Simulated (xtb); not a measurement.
bromotrifluoromethane (CBrF$_{3}$), singlet, geometry from GFN2-xTB. Base run: xtb 6.7.1 with GFN0-xTB.

Geometry (Å):
```xyz
5

F     -1.2552    -0.5902    -1.1073
C     -0.8179     0.0196    -0.0229
F     -1.3153    -0.5871     1.0370
F     -1.2407     1.2686    -0.0366
Br     1.1202    -0.0269     0.0314
```
All else is at xtb's defaults.
Base energy -17.36459 Eh.

The base run was repeated with changes; each row names its change, and settings that it needs were set with it.

```tsv
change	ΔE vs base (kJ/mol)	HOMO-LUMO gap (eV)
base	0.00	5.16
acc = 0.0001	0.00	5.16
etemp = 1000	0.00	5.16
etemp = 5000	-0.92	5.16
acc = 0.1	0.00	5.16
etemp = 3000	-0.01	5.16
```
